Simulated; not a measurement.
Input (PBE0/def2-TZVP):

Input:
```yaml
crystal:
  periodic: [false, false, false]
  atoms:
    - {symbol: Te, position_ang: [-0.00000000, -0.00000000, -0.55241785]}
    - {symbol: Cl, position_ang: [0.00000000, 0.00000000, 1.68974872]}
basis:
  gaussian:
    orbitals: def2-TZVP
hamiltonian:
  xc: {name: PBE0}
total_charge: 1
relax: {f_tol: 0.003, max_steps: 100}
```

End of the output:

```
integrals: 0.02 GiB planned
706 factors; their error is unknown
mean field: 0.23 GiB planned
mean field evaluation 1: about -19798.2230 eV, gradient 3.9e1 eV
mean field evaluation 2: about -19761.8699 eV, gradient 1.1e2 eV
mean field evaluation 4: about -19802.2970 eV, gradient 8.0e0 eV
mean field evaluation 8: about -19802.6401 eV, gradient 6.1e-1 eV
mean field evaluation 16: about -19802.6405 eV, gradient 1.6e-5 eV
mean field -19802.64052898 eV, -727.7336167281 hartree, gradient 1.6e-5 eV, S^2 0.000000; 1 other end points of the search recorded, 0 dependent functions left out
the calculation of the forces begins
reference -19802.64055082 eV, -727.7336175309 hartree; 20, 20 occupied and 67, 67 virtual orbitals, 706 factors
relax step   1: F+E_penalty+E_count = -19802.64052898 eV  Δ(F+E_penalty+E_count) = +0.000e0 eV  max|allowed force component| = 5.230e-1 eV/Å  Δτ_max = 0.0000 Å  (57 SCF iters, accepted)
these checks for a lower state are left out or cut short: starts, cluster_reference, orbital_swaps, neighbouring_geometries, increment
integrals: 0.02 GiB planned
706 factors; their error is unknown
mean field: 0.23 GiB planned
mean field evaluation 32: about -19802.6465 eV, gradient 5.2e-3 eV
mean field -19802.64647479 eV, -727.7338352326 hartree, gradient 2.1e-5 eV, S^2 0.000000; 0 other end points of the search recorded, 0 dependent functions left out
the calculation of the forces begins
reference -19802.64649655 eV, -727.7338360324 hartree; 20, 20 occupied and 67, 67 virtual orbitals, 706 factors
relax step   2: F+E_penalty+E_count = -19802.64647479 eV  Δ(F+E_penalty+E_count) = -5.946e-3 eV  max|allowed force component| = 1.802e-1 eV/Å  Δτ_max = 0.0165 Å  (32 SCF iters, accepted)
these checks for a lower state are left out or cut short: starts, cluster_reference, orbital_swaps, neighbouring_geometries, increment
integrals: 0.02 GiB planned
706 factors; their error is unknown
mean field: 0.22 GiB planned
mean field -19802.64719124 eV, -727.7338615616 hartree, gradient 2.1e-5 eV, S^2 0.000000; 0 other end points of the search recorded, 0 dependent functions left out
the calculation of the forces begins
reference -19802.64721302 eV, -727.7338623622 hartree; 20, 20 occupied and 67, 67 virtual orbitals, 706 factors
relax step   3: F+E_penalty+E_count = -19802.64719124 eV  Δ(F+E_penalty+E_count) = -7.164e-4 eV  max|allowed force component| = 2.658e-3 eV/Å  Δτ_max = 0.0041 Å  (33 SCF iters, accepted)
integrals: 0.02 GiB planned
706 factors; their error is unknown
mean field: 0.22 GiB planned
mean field evaluation 64: about -19802.6472 eV, gradient 4.7e-4 eV
mean field -19802.64719124 eV, -727.7338615616 hartree, gradient 2.1e-5 eV, S^2 0.000000; 2 other end points of the search recorded, 0 dependent functions left out
the calculation of the forces begins
reference -19802.64721302 eV, -727.7338623622 hartree; 20, 20 occupied and 67, 67 virtual orbitals, 706 factors
Total energy: -19802.64721302 eV, -727.7338623622 hartree
Atom 0 at     0.000000     0.000000    -0.539976 Å, force    -0.000000     0.000000     0.002658 eV/Å
Atom 1 at    -0.000000    -0.000000     1.677306 Å, force     0.000000    -0.000000    -0.002658 eV/Å
Dipole moment:    -0.000000     0.000000    -0.171641 e Å
```

This is an excited singlet: at this geometry the triplet lies 1.00 eV lower at CCSD(T)/CBS(def2-TZVPPD,def2-QZVPPD).
